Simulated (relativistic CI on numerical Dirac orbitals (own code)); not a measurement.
## Hyperfine structure of Pa VI, mass number 231

Calculated at this level of theory: Dirac-Coulomb-Breit CI, KLI orbitals optimised for each configuration, a model potential for QED, valence Slater integrals scaled by 0.85, P86 correlation energy added to each configuration (own radial code, finite nucleus).

CI space (outside the closed core [Xe] 4f14 5d10): 6s²6p⁶, 6s²6p⁵6d, 6s²6p⁵5f, 6s²6p⁵6f, 6s²6p⁵7s, 6s6p⁶6d, 6s²6p⁵7p, 6s6p⁶6f, 6s6p⁶5f, 6s²6p⁵7d, 6p⁶5f², 6p⁵5f²6d, 6p⁵5f³, 6p⁵5f²6f, 6p⁵5f²7s, 6p⁵5f²7p. Double excitations out of closed p, d and f shells are left out; levels of such configurations are missing from the list, as are those of other unlisted configurations, and high levels can miss mixing partners.

Nuclear spin I = 3/2, μ = 1.99 μN, Q = -1.72 b (tables of Stone and Pyykkö). The electronic factors are computed for point nuclear moments, without core polarisation or the Bohr-Weisskopf and QED corrections.

```
       Level   E (eV)  A (MHz)  B (MHz)
6s²6p⁵5f ³D1  14.5621    -2481     1150
6s²6p⁵5f ³D2  15.2568    148.7    -4910
6s²6p⁵5f ³G4  15.6012     2744    14100
6s²6p⁵5f ³G5  15.8904     2042    13900
6s²6p⁵5f ³F3  16.1541     1625    -3860
6s²6p⁵5f ¹F3  16.5408     1170    -6910
6s²6p⁵5f ³F4  17.2322     1616    -4810
6s²6p⁵5f ¹D2  17.6483   -880.2    -2160
```

Levels with J = 0, under 50 % of one LS term, or S terms without an open s electron are left out. Small factors come from cancelling terms and can be off by tens of per cent or more.

At this charge configurations can still be misplaced by up to about 7 % of their energy. Levels and lines within the n = 5 or 6 shells can be off by up to 10 % or somewhat more, and those that change n by about 2 %, since core polarisation is missing. Levels that differ in their count of f electrons can be misplaced by several ten thousand cm⁻¹, since the correlation energy of f electrons is missing or only estimated; rates across such gaps can be off by orders of magnitude.

Task: Give the hyperfine levels of 6s²6p⁵5f ³D1 relative to its centre of gravity.

Result: With K = F(F + 1) − I(I + 1) − J(J + 1), E = AK/2 + B[¾K(K + 1) − I(I + 1)J(J + 1)]/[2I(2I − 1)J(2J − 1)]: F = 1/2: 7638, F = 3/2: 1333, F = 5/2: -3435 MHz.

LS names give the leading component of a level, which can be under half, so a name can repeat, a term be missing and a line seem to break the LS rules.

The run behind this took 1.9 s (wall time) on one thread of Intel Xeon 6975P-C (Granite Rapids). The host was shared, so the time is rough.
